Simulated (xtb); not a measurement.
HO (SMILES [OH]), doublet, from a rough starting geometry.

The xtb input:
```
$ xtb mol.xyz --gfn 2 --uhf 1 --opt vtight --json

# file mol.xyz
2

O      0.00306461    -0.04847132    -0.45859670
H     -0.01286885     0.05880884     0.49430139
```

Problem. What total energy at the end of the optimisation does GFN2-xTB run with xtb give?

Solution. -4.4284 Eh

Problem. What dipole moment does GFN2-xTB give?

Solution. 2.07 D
